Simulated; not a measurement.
Intended: O2Si (SMILES O=[Si]=O), singlet, geometry from GFN2-xTB, the program with BLYP/def2-SVP.

Here is a job for the program.
Input:
```yaml
crystal:
  periodic: [false, false, false]
  atoms:
    - {symbol: O, position_ang: [-0.00000000, -0.00000000, -1.49108470]}
    - {symbol: Si, position_ang: [0.00000000, 0.00000000, 0.00000000]}
    - {symbol: O, position_ang: [0.00000000, 0.00000000, 1.49108470]}
basis:
  gaussian:
    orbitals: def2-SVP
hamiltonian:
  xc: blyp
magnetization: {spin_polarized: true, initial_magnetization: 1}
```

Output, abridged:

```
Error: a molecule whose nuclei and cores have a total charge of 30 cannot have a net charge of 0 together with 1 unpaired electrons
```

Q: What went wrong, and how is it mended?

A: initial_magnetization was given the multiplicity, not the unpaired electrons. The program stops before any SCF cycle: `Error: a molecule whose nuclei and cores have a total charge of 30 cannot have a net charge of 0 together with 1 unpaired electrons`. Mend: 0.
```diff
   xc: blyp
-magnetization: {spin_polarized: true, initial_magnetization: 1}
```
The mended run converges to -439.71586 Eh.
